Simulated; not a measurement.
Hs16+, 92 electrons, occupied as [Rn] 5f6.

Calculated with a radial shooting solver on a logarithmic mesh with Libxc functionals: scalar-relativistic Kohn-Sham, SCAN, spin-polarised, spherical densities, finite nucleus; open shells are filled with parallel spins first (spin-orbit coupling, left out, can overturn this in heavy ions); meta-GGA in the generalised Kohn-Sham scheme; Fermi nuclear charge, rms radius 5.97 fm (estimated from 0.836 A^(1/3) + 0.57 fm).

Energy parts (hartree):
total: -42443.8578
kinetic: 54548.5464
electron-nucleus: -110466.0774
Hartree: 14096.0387
exchange-correlation: -622.3654

Orbitals (lengths in bohr, moments of r in powers of bohr):
| orbital | occ. | eigenvalue (hartree) | <r^2> |
|---|---|---|---|
| 1s down | 1 | -6418.159 | 0.0001598 |
| 1s up | 1 | -6418.159 | 0.0001598 |
| 2s up | 1 | -1295.524 | 0.002333 |
| 2s down | 1 | -1295.519 | 0.002333 |
| 2p up | 3 | -1000.991 | 0.002340 |
| 2p down | 3 | -1000.985 | 0.002340 |
| 3s up | 1 | -353.9509 | 0.01509 |
| 3s down | 1 | -353.8992 | 0.01509 |
| 3p up | 3 | -274.7172 | 0.01762 |
| 3p down | 3 | -274.6537 | 0.01762 |
| 3d up | 5 | -222.6352 | 0.01499 |
| 3d down | 5 | -222.5745 | 0.01499 |
| 4s up | 1 | -108.5153 | 0.06752 |
| 4s down | 1 | -108.4719 | 0.06753 |
| 4p up | 3 | -82.74099 | 0.08357 |
| 4p down | 3 | -82.70184 | 0.08352 |
| 4d up | 5 | -62.80182 | 0.09014 |
| 4d down | 5 | -62.75186 | 0.09003 |
| 4f up | 7 | -43.83397 | 0.08227 |
| 4f down | 7 | -43.75588 | 0.08216 |
| 5s up | 1 | -36.41786 | 0.2615 |
| 5s down | 1 | -36.17038 | 0.2606 |
| 5p up | 3 | -27.81612 | 0.3379 |
| 5p down | 3 | -27.53128 | 0.3383 |
| 5d up | 5 | -20.45386 | 0.4211 |
| 5d down | 5 | -20.17457 | 0.4241 |
| 6s up | 1 | -14.76894 | 0.9439 |
| 6s down | 1 | -14.71413 | 0.9533 |
| 5f up | 6 | -13.48694 | 0.5547 |
| 6p up | 3 | -11.93077 | 1.253 |
| 6p down | 3 | -11.86732 | 1.257 |

The highest occupied level is 6p down at -322.93 eV. Summed over all electrons, <r^2> = 22.52 bohr^2, which gives a Langevin (diamagnetic) susceptibility term of -17.8 x 10^-6 cm^3/mol.

Empty levels of this run are not shown, since the potential may be unsettled where no density lies.

Cost: the calculation behind this took 0.41 s (wall time) on one thread (processor not recorded).
